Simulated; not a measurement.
Species: Bh92+. Configuration: [Ne] 3s2 3p3. Calculated with a radial shooting solver on a logarithmic mesh with Libxc functionals: scalar-relativistic Kohn-Sham, BLYP, spin-polarised, spherical densities, finite nucleus; open shells are filled with parallel spins first (spin-orbit coupling, left out, can overturn this in heavy ions); Fermi nuclear charge, rms radius 5.97 fm (estimated from 0.836 A^(1/3) + 0.57 fm).

Radial electron density D(r) = 4 pi r^2 rho(r):

r (bohr)   D(r) (e/bohr)  spin D(r)
0.0004698          21.76  -0.000788
0.0005213          24.64  -0.000757
0.0005831          28.10  -0.000659
0.000647           31.69  -0.000478
0.0007179          35.67  -0.000170
0.0007966          40.05   0.000318
0.000891           45.26    0.00113
0.0009887          50.57    0.00227
0.001097           56.36    0.00391
0.001227           63.12    0.00649
0.001362           69.89    0.00992
0.001511           77.12     0.0147
0.001676           84.77     0.0214
0.001875           93.41     0.0316
0.002081           101.7     0.0447
0.002309           110.2     0.0627
0.002582           119.4     0.0895
0.002865           127.8      0.124
0.003179           135.8      0.170
0.003528           143.3      0.232
0.003946           150.4      0.323
0.004378           155.8      0.437
0.004858           159.8      0.587
0.005434           162.4      0.801
0.006029           163.0       1.06
0.00669            161.8       1.40
0.007423           158.9       1.82
0.008303           154.1       2.41
0.009213           148.5       3.08
0.01022            142.6       3.90
0.01143            136.8       4.94
0.01269            132.8       6.06
0.01408            131.2       7.30
0.01562            132.8       8.62
0.01747            138.4       10.0
0.01939            147.2       11.2
0.02151            158.7       12.1
0.02406            172.3       12.5
0.0267             183.8       12.2
0.02963            191.8       11.2
0.03287            194.0       9.37
0.03677            188.0       6.68
0.0408             174.3       3.90
0.04527            154.2       1.45
0.05063            128.5     0.0200
0.05618            104.8      0.584
0.06234            84.98       3.46
0.06917            71.42       8.64
0.07737            64.24       16.0
0.08585            62.56       23.1
0.09526            62.42       28.8
0.1066             60.24       31.8
0.1182             54.28       30.8
0.1312             44.59       26.6
0.1456             32.90       20.5
0.1628             20.76       13.4
0.1807             11.83       7.92
0.2005             5.854       4.06
0.2242             2.312       1.66
0.2488            0.8196      0.611
0.2761            0.2419      0.187
0.3063           0.05841     0.0465
0.3426          0.009896    0.00813
0.3802          0.001479    0.00125

D(r) has 3 maxima, at r = 0.00593, 0.0324, 0.0901 bohr, and minima at 0.0142, 0.0894 bohr, inside which lie 1.87, 11.01 electrons.

Time and hardware: the run behind this took 0.12 s of wall time on one thread (processor not recorded).
